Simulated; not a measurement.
Two structures of CH$_{9}$AsOSi, singlet, reached by relaxing down either side of one saddle point (PBE0-D4/def2-TZVP). Energies are electronic, without zero-point energy. Basis: def2-TZVPP and def2-QZVPP; cores frozen in the correlated methods. Filled d shells of the heavier atoms are correlated. The def2 sets are not built for correlating such inner shells, so the correlated values are less sure here. Extrapolation: Hartree–Fock as exp(−7.88 √X), correlation as X^−2.97. First:

Si1  (0.626, -0.419, 1.685)
O2  (1.153, -0.612, 0.141)
C3  (0.494, -1.446, -0.782)
H4  (1.565, 0.521, 2.336)
H5  (-0.758, 0.135, 1.707)
H6  (0.607, -1.724, 2.404)
H7  (0.047, 1.783, -0.865)
As8  (-1.260, 2.508, -0.585)
H9  (-0.527, -1.098, -0.979)
H10  (1.051, -1.426, -1.720)
H11  (0.448, -2.482, -0.427)
H12  (-1.365, 2.998, -2.023)
H13  (-2.080, 1.263, -0.892)
(Å)

Second:

```
13
angstrom
Si -0.3135 0.9067 1.9261
O 1.3723 -0.5959 -1.3163
C 0.4568 -1.6641 -1.3369
H 0.2766 1.9454 2.8082
H -1.4079 0.2128 2.6520
H 0.7332 -0.0762 1.5486
H 0.9111 0.1893 -1.0090
As -1.2843 2.0104 0.0666
H 0.0487 -1.8839 -0.3416
H -0.3786 -1.4859 -2.0257
H 0.9981 -2.5455 -1.6820
H 0.0670 2.2773 -0.5873
H -1.4795 0.7096 -0.7028
```

Question: Which bonds change from the first to the second?

Answer: CH₆OSi ([CH3][O][SiH3]) + AsH₃ → SiAsH₅ ([SiH3][AsH2]) + CH₄O ([CH3][OH]); bonds formed: Si1–As8, O2–H7; bonds broken: Si1–O2, H7–As8.

Question: Give the saddle point's structure and its height above each. (An estimate is asked for; the value comes from the calculation.)

Answer: Computed: 42.76 kcal/mol above the first and 29.66 kcal/mol above the second (CCSD(T) at an estimated basis limit (MP2 extrapolated from triple and quadruple zeta, plus CCSD(T) − MP2 in triple zeta)).
```tsv
atom	x (Å)	y (Å)	z (Å)
Si1	0.2349	0.1498	1.4196
O2	0.6065	-0.2305	-0.3107
C3	0.4646	-1.5338	-0.9100
H4	1.0190	1.2362	2.0404
H5	-1.1581	-0.0290	1.8891
H6	0.9261	-1.1131	1.8502
H7	0.0209	0.5745	-0.6787
As8	-1.0364	2.2478	-0.0235
H9	-0.5912	-1.7495	-1.0789
H10	1.0115	-1.5317	-1.8504
H11	0.8943	-2.2611	-0.2252
H12	-0.2849	2.7046	-1.2733
H13	-2.1070	1.5358	-0.8487
```

T1 diagnostic: at most 0.013.

Labels in which every atom is bracketed show which atoms are joined, not bond orders.

For scale, one of the runs: CCSD(T)/def2-TZVPP, 278 basis functions, launched by `dft run in.yaml --threads 8 --pin off --events-out ev --progress --plain --max-ram 19148MiB`. The run took 3.2 min on 8 CPU threads of an Arm Neoverse V2 (shared host), with 7.8 GiB of host memory at its peak.
